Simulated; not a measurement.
The lawrencium anion Lr- inside a hard spherical wall (all orbitals vanish at R), configuration held at [Rn] 5f14 7s2 7p2 and not refilled when levels cross. All-electron calculation, scalar-relativistic Kohn-Sham, PBE, spin-polarised, spherical densities, finite nucleus; open shells are filled with parallel spins first (spin-orbit coupling, left out, can overturn this in heavy ions); Fermi nuclear charge, rms radius 5.95 fm (estimated from 0.836 A^(1/3) + 0.57 fm). Program: a radial shooting solver on a logarithmic mesh with Libxc functionals. Eigenvalues in eV for spin up, with the zero of energy where the potential of the charges vanishes at infinity; a dash marks a level that is unbound or too diffuse for the functional's potential to be trusted. A positive occupied level is held by the wall or, in an anion where self-interaction has pushed it up, behind a barrier. The pressure on the wall is -dE/dV.

R (bohr)  E (hartree)  kinetic (hartree)    e(6p)    e(5f)   e(7s)  e(6d, empty)   e(7p)  e(6f, empty)  pressure (GPa)
20        -37492.0018          46604.348  -28.521  -10.504  -2.978         0.662   0.978         2.717         0.00153
15        -37491.9985          46604.356  -28.203  -10.186  -2.696         0.948   1.206         3.997          0.0147
12        -37491.9900          46604.382  -27.716   -9.698  -2.299         1.370   1.581         5.438          0.0837
10        -37491.9721          46604.443  -27.053   -9.031  -1.805         1.930   2.148         7.089           0.344
7         -37491.8351          46604.960  -24.364   -6.298   0.127         4.206   4.947        12.703            5.36
6         -37491.6604          46605.604  -22.313   -4.181   1.837         6.062   7.650        16.855            16.9
5         -37491.2305          46607.107  -19.034   -0.720   5.310         9.374  13.245        24.008            63.0
3         -37485.3103          46627.411   -0.272   20.338  42.041        34.212  67.904        71.406            2430
2         -37455.4962          46726.615   57.769   74.382  187.48        115.45  250.38        193.86           44200
1.5       -37373.2798          46986.756   197.07   168.51  501.07        295.68  612.81        414.76          334000

Run times: 10 timed runs behind this took 0.31 to 0.39 s of wall time each (median 0.35 s), on one thread (processor not recorded).
